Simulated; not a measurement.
Problem. Neutral nobelium: order these configurations by energy. All-electron calculation, scalar-relativistic Kohn-Sham, PBE, spin-polarised, spherical densities, finite nucleus; Fermi nuclear charge, rms radius of each element as measured or else 0.836 A^(1/3) + 0.57 fm. Program: a radial shooting solver on a logarithmic mesh with Libxc functionals. Open shells are filled with parallel spins first. [Rn] 5f13 6d1 7s2; [Rn] 5f13 7s2 7p1; [Rn] 5f14 6d1 7s1; [Rn] 5f14 7s1 7p1; [Rn] 5f14 7s2.

Solution. From the lowest, in eV above it: [Rn] 5f14 7s2 0.000; [Rn] 5f14 7s1 7p1 3.072; [Rn] 5f14 6d1 7s1 3.365; [Rn] 5f13 6d1 7s2 7.426; [Rn] 5f13 7s2 7p1 8.159.

Cost: 5 timed runs behind this took 0.77 to 7.4 s of wall time each (median 0.81 s), on one thread (processor not recorded).
